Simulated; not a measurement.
Reactions of CH₆F₂GeSi (`F[SiH](F)[CH2][GeH3]`).

Computed with an electronic-structure code on PBE0-D4/def2-TZVP structures; ΔE is electronic, products minus reactants. CCSD(T)/CBS is the MP2 limit (def2-TZVPP, def2-QZVPP) plus CCSD(T) − MP2 in def2-TZVPP, frozen cores. This one scheme is used for every species. DFT in def2-TZVPP. For Ge outer-core shells are correlated without core-valence functions, which leaves a few kJ/mol of doubt a bond. Scalar relativity is left out up to krypton. Each species was taken in one conformer, which may not be the lowest.

```tsv
reaction	CCSD(T)/CBS(def2) (kJ/mol)
`F[SiH](F)[CH2][GeH3]` + `C1CO1` → `[GeH3][CH]1CO1` + `C[SiH](F)F`	11
`F[SiH](F)[CH2][GeH3]` + `NC(O)O` → `N[CH](O)[GeH3]` + `OC[SiH](F)F`	141
`F[SiH](F)[CH2][GeH3]` + `CC(O)=S` → `CC(=S)[O][GeH3]` + `C[SiH](F)F`	-5
`F[SiH](F)[CH2][GeH3]` + `O[SiH2]F` → `F[SiH2]O[SiH](F)F` + `[CH3][GeH3]`	-121
`F[SiH](F)[CH2][GeH3]` + H–F → `FC[SiH](F)F` + GeH₄	?
`F[SiH](F)[CH2][GeH3]` + NH₃ → `N[SiH](F)F` + `[CH3][GeH3]`	-58
`F[SiH](F)[CH2][GeH3]` + `C#CS[SiH3]` → `C#C[SiH](F)F` + `[SiH3]S[CH2][GeH3]`	?
`F[SiH](F)[CH2][GeH3]` + `FC1O[SiH2]O1` → `[GeH3][CH]1O[SiH2]O1` + `FC[SiH](F)F`	131
`F[SiH](F)[CH2][GeH3]` + CH₄ → `C[SiH](F)F` + `[CH3][GeH3]`	?
`F[SiH](F)[CH2][GeH3]` + `[OH][AlH2]` → `F[SiH](F)C[O][AlH2]` + GeH₄	119
```

Task: Fill in the missing values. (An estimate is asked.)

Result: Computed: `F[SiH](F)[CH2][GeH3]` + H–F → `FC[SiH](F)F` + GeH₄: +124.5 kJ/mol; `F[SiH](F)[CH2][GeH3]` + `C#CS[SiH3]` → `C#C[SiH](F)F` + `[SiH3]S[CH2][GeH3]`: -6.4 kJ/mol; `F[SiH](F)[CH2][GeH3]` + CH₄ → `C[SiH](F)F` + `[CH3][GeH3]`: +9.9 kJ/mol.

Largest T1 diagnostic: 0.017, for `CC(O)=S`.

Wall-clock times of runs on species here (2 to 12 atoms): PBE0-D4/def2-TZVPP single point (25 runs), 0.15 to 17 s each; PBE0-D4/def2-TZVP vibrational analysis (19 runs), 1.2 s to 4.2 min each. They ran on 2 to 4 threads of various AMD EPYC, Arm Neoverse and Intel Xeon processors (where recorded). Some hosts were shared, and the program was a development build.
